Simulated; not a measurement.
Saddle point of C3H10AlCl, singlet (C₂H₆AlCl ([CH3][Al]([CH3])[Cl]) + CH₄ → C₃H₉Al ([CH3][Al]([CH3])[CH3]) + HCl; bonds formed: Al1–C6, Cl2–H5; bonds broken: Al1–Cl2, H5–C6), PBE0-D4/def2-TZVP structure:

Al1  (0.006, -0.210, -0.065)
Cl2  (2.090, 0.612, -1.311)
C3  (0.711, -1.461, 1.257)
C4  (-1.244, -0.677, -1.488)
H5  (1.233, 1.329, -0.494)
C6  (-0.098, 1.721, 0.559)
H7  (1.119, -2.359, 0.784)
H8  (-0.078, -1.792, 1.941)
H9  (1.504, -1.017, 1.866)
H10  (-0.955, -1.603, -1.993)
H11  (-2.251, -0.835, -1.087)
H12  (-1.317, 0.107, -2.247)
H13  (-0.399, 2.497, -0.151)
H14  (-0.981, 1.556, 1.197)
H15  (0.660, 2.130, 1.233)
(Å)

Energies are electronic, without zero-point energy. Barriers and step energies count from the start structure reached by relaxing down the imaginary mode; all methods use the PBE0-D4 structures, on which another method's saddle can fall below an end. Basis: def2-TZVPP, with def2-QZVPP for the basis limit; cores frozen in the correlated methods. B3LYP uses VWN-RPA correlation. Extrapolation: Hartree–Fock as exp(−7.88 √X), correlation as X^−2.97.

| method | barrier (kJ/mol) | step energy (kJ/mol) |
| --- | --- | --- |
| SPW92 | ? | 158.4 |
| PBE-D4 | 168.5 | 166.5 |
| BLYP-D4 | 184.2 | 171.6 |
| r2SCAN-D4 | ? | 175.5 |
| B97M-V | 198.2 | 178.2 |
| PBE0-D4 | ? | 171.1 |
| B3LYP-D4 | 193.6 | 175.1 |
| r2SCAN0-D4 | 190.1 | 177.3 |
| BHLYP-D4 | 210.2 | 181.1 |
| CAM-B3LYP-D4 | 197.0 | 174.5 |
| wB97X-V | 196.8 | 173.0 |
| wB97M-V | 194.0 | 171.2 |
| B2PLYP | 198.4 | 176.4 |
| PBE-QIDH | 192.2 | 174.4 |
| RPA on PBE | 192.8 | 163.1 |
| HF | 249.1 | 194.1 |
| MP2 | 193.6 | 173.2 |
| CCSD | 204.0 | 172.2 |
| CCSD(T) | 195.9 | 169.8 |

(1) Fill in the withheld barriers. (To be estimated.)

The T1 diagnostic stays at or below 0.010. The start structure is not quite a true minimum (one mode of 47i cm⁻¹).

Results:

(1) The calculation gives: r2SCAN-D4 181.5; PBE0-D4 181.5; SPW92 145.6 kJ/mol. Each is the energy of the saddle less that of the start structure, by the same method.

For comparison, the barrier by CCSD(T) at an estimated basis limit (MP2 extrapolated from triple and quadruple zeta, plus CCSD(T) − MP2 in triple zeta) is 197.8 kJ/mol.

Labels in which every atom is bracketed show which atoms are joined, not bond orders.

For scale, one of the runs: CCSD(T)/def2-TZVPP, 317 basis functions, launched by `dft run in.yaml --threads 8 --pin off --events-out ev --progress --plain --max-ram 19148MiB`. The run took 2.3 min on 8 CPU threads of an AMD EPYC 7B13 (shared host), with 12 GiB of host memory at its peak.
